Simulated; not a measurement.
All-electron atom: Ra75+ in [Ne] 3s2 3p0.5 4f0.5 (fractional occupations, a model configuration). Calculated with a radial shooting solver on a logarithmic mesh with Libxc functionals: non-relativistic Kohn-Sham, BP86, spin-polarised, spherical densities, point nucleus; open shells are filled with parallel spins first (spin-orbit coupling, left out, can overturn this in heavy ions); relativity is left out, which matters for an element this heavy.

Local quantities along the radius. ELF = 1/(1 + alpha^2) is the electron localisation function; alpha = (tau - tau_W)/tau_unif compares the Pauli kinetic energy density with that of the uniform gas (summed over spins); 4 pi r^2 rho is in e/bohr; s = |grad rho|/(2 (3 pi^2)^(1/3) rho^(4/3)) is the reduced gradient.

r (bohr)	ELF	alpha	4 pi r^2 rho	s
0.0008982	1.000	0.01940	4.256	0.3801
0.001124	1.000	0.02047	6.403	0.3852
0.001417	1.000	0.02194	9.670	0.3919
0.001773	0.999	0.02388	14.22	0.4001
0.002236	0.999	0.02668	20.84	0.4110
0.002797	0.999	0.03052	29.55	0.4246
0.003528	0.999	0.03638	41.33	0.4427
0.004413	0.998	0.04505	55.37	0.4655
0.005566	0.996	0.05953	71.96	0.4961
0.006963	0.993	0.08344	88.28	0.5346
0.008781	0.984	0.1290	102.6	0.5855
0.01099	0.956	0.2158	110.5	0.6452
0.01385	0.860	0.4038	110.4	0.7087
0.01733	0.628	0.7692	103.3	0.7372
0.02186	0.364	1.323	95.28	0.6567
0.02735	0.302	1.522	95.91	0.4548
0.03449	0.466	1.070	110.0	0.2996
0.04315	0.718	0.6271	128.3	0.3182
0.05441	0.846	0.4260	131.6	0.4604
0.06808	0.839	0.4386	106.7	0.6894
0.08517	0.558	0.8892	65.63	0.9966
0.1074	0.125	2.643	34.80	1.037
0.1344	0.173	2.186	26.36	0.5927
0.1695	0.518	0.9644	23.04	0.7634
0.212	0.346	1.373	14.04	1.380
0.2674	0.056	4.104	5.126	2.473
0.3345	0.007	12.10	1.323	4.307
0.4218	0.001	35.22	0.2251	8.868
0.5278	0.000	140.5	0.02191	23.75
0.6656	0.000	1166	0.0007176	93.33

On this mesh the ELF has minima near r = 0.027, 0.12 bohr, which separate the shells, and maxima near 0.061 (0.86), 0.17 (0.52).

Self-consistent cycle (total energy in hartree, residual of the potential): 1: -15686.47003, 1e+02; 2: -15694.89489, 8e+01; 3: -15702.73573, 3e-01; 4: -15702.73632, 1e-01; 5: -15702.73633, 3e-03; 6: -15702.73633, 8e-06; 7: -15702.73633, 5e-06; 8: -15702.73633, 3e-06; 9: -15702.73633, 1e-06; 10: -15702.73633, 6e-07; 11: -15702.73633, 9e-08; 12: -15702.73633, 1e-09.

Cost: the run behind this took 0.12 s (wall time) on one thread (processor not recorded).
